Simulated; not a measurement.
# Ligand exchange: InH2(CH3) + C2H6S → InH2(SH) + C3H8

Species: InH2(CH3), singlet; C2H6S (ethanethiol) `CCS`, singlet; InH2(SH), singlet; C3H8 (propane) `CCC`, singlet. The partners trade CH3 for SH: In–CH3 and C–SH bonds give way to In–SH and C–CH3.

Shapes, held fixed at every level: PBE0-D4/def2-TZVP. Flexible molecules stand in one conformer, not always the lowest. Programs: an electronic-structure code. Electronic energies: no zero-point or thermal term.

| level | kind | ΔE (kJ/mol) | less CCSD(T)/def2-TZVPP | core time (sum over the molecules) |
| --- | --- | --- | --- | --- |
| PBE-D4/def2-TZVPP | GGA | -128.8 | +0.6 | 21 s |
| PBE0-D4/def2-TZVPP | global hybrid | -132.3 | -2.9 | 19 s |
| r2SCAN0-D4/def2-TZVPP | global hybrid | -136.2 | -6.8 | 32 s |
| wB97M-V/def2-TZVPP | range-separated hybrid | -129.2 | +0.2 | 73 s |
| MP2/def2-SVP | perturbation theory | -143.7 | -14.3 | – |
| MP2/def2-TZVPP | perturbation theory | -129.1 | +0.3 | – |
| CCSD(T)/def2-TZVPP | coupled cluster or CI | -129.4 | 0.0 | 4.3 min |

The highest level, CCSD(T)/def2-TZVPP, gives ΔE = -129.4 kJ/mol; the levels span -143.7 to -128.8. The column of differences is taken from that level and isn't an error. No measured value is set beside it here. For atoms past krypton def2 sets carry core potentials with scalar relativity. Correlated rows may include outer-core shells of In, which these sets cover unevenly. Core time is wall time times threads, on shared x86 and Arm servers, and rough.

Timing: 27 timed runs behind this (inputs of 5 to 11 atoms) took 0.95 s to 1.7 min of wall time each (median 3 s), on 2 to 4 threads of Intel Xeon Platinum 8259CL (where recorded). For example: CCSD(T)/def2-SVP single point (4 runs), 0.95 to 2.3 s each; PBE0-D4/def2-TZVP vibrational analysis (3 runs), 27 s to 1.7 min each. Each time covers all that its run computed. Some hosts were shared, and the program was a development build.
